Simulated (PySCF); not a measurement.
29Si chemical shifts

One computed conformer, relativity neglected, no solvent model, rapidly exchanging positions averaged. Geometry: GFN2-xTB; NMR shieldings at PBE0/pcSseg-1/GIAO; PySCF.

Shieldings were converted by a linear fit to measured shifts: 29Si: δ = 279.94 − 0.822σ (rms 8.9 ppm, 72 shifts, 25.8 ppm with the 6 outliers that the fit left out vs TMS, solution or neat liquid). A few per cent of atoms miss by over 2 rms, more outside the fitted compound classes.

Question: Give the 29Si shifts of `C=C[Si@@H]1N[SiH2]N[SiH2]N1C=O`, `[SiH3]C1=CP1c1ccsc1`, `C[SiH2]O[Si@@](C)(P)O[SiH3]`, `CS[Si@@H]1CCCN1`, `CO[SiH2][SiH2][SiH3]`.

Answer: 
```csv
compound,environment,δ (ppm)
[CH2:1]=[CH:2][Si@@H:3]1[NH:4][SiH2:5][NH:6][SiH2:7][N:8]1[CH:9]=[O:10],"Si3: silicon bonded to C, 2 N, H, in a 6-membered ring",-29.0
[CH2:1]=[CH:2][Si@@H:3]1[NH:4][SiH2:5][NH:6][SiH2:7][N:8]1[CH:9]=[O:10],"Si5: silicon bonded to 2 N, 2 H, in a 6-membered ring",-34.8
[CH2:1]=[CH:2][Si@@H:3]1[NH:4][SiH2:5][NH:6][SiH2:7][N:8]1[CH:9]=[O:10],"Si7: silicon bonded to 2 N, 2 H, in a 6-membered ring",-43.0
[SiH3]C1=CP1c1ccsc1,"silicon bonded to C, 3 H",-76.2
[CH3:1][SiH2:2][O:3][Si@@:4]([CH3:5])([PH2:6])[O:7][SiH3:8],"Si4: silicon bonded to C, 2 O, P",-14.0
[CH3:1][SiH2:2][O:3][Si@@:4]([CH3:5])([PH2:6])[O:7][SiH3:8],"Si2: silicon bonded to C, O, 2 H",-22.3
[CH3:1][SiH2:2][O:3][Si@@:4]([CH3:5])([PH2:6])[O:7][SiH3:8],"Si8: silicon bonded to O, 3 H",-42.9
CS[Si@@H]1CCCN1,"silicon bonded to C, N, S, H, in a 5-membered ring",0.8
[CH3:1][O:2][SiH2:3][SiH2:4][SiH3:5],"Si3: silicon bonded to O, Si, 2 H",-24.7
[CH3:1][O:2][SiH2:3][SiH2:4][SiH3:5],"Si5: silicon bonded to Si, 3 H",-107.4
[CH3:1][O:2][SiH2:3][SiH2:4][SiH3:5],"Si4: silicon bonded to 2 Si, 2 H",-111.7
```

Question: Order these by 29Si shift, lowest first.
A. C[SiH2]CC1CSC1
B. CC(C)n1nc(F)cc1[SiH3]
C. CS/C=C(/C)C[SiH3]
D. C[C@@H]1CS[Si@@H](C)C1
E. C=C[Si]1(C=C)OC(=O)C(=O)O1
F. C=C(C)S[SiH2]NC

Answer: B (-80.9 ppm, silicon bonded to C, 3 H), C (-72.7 ppm, silicon bonded to C, 3 H), A (-46.6 ppm, silicon bonded to 2 C, 2 H), F (-34.8 ppm, silicon bonded to N, S, 2 H), E (-20.8 ppm, silicon bonded to 2 C, 2 O, in a 5-membered ring), D (5.8 ppm, silicon bonded to 2 C, S, H, in a 5-membered ring).

Time and hardware: 11 timed runs behind this (PBE0/pcSseg-1 NMR shielding; inputs of 15 to 21 atoms) took 22 s to 3.6 min of wall time each (median 79 s), on one thread of various Arm Neoverse and Intel Xeon processors (where recorded). Some hosts were shared with other jobs.
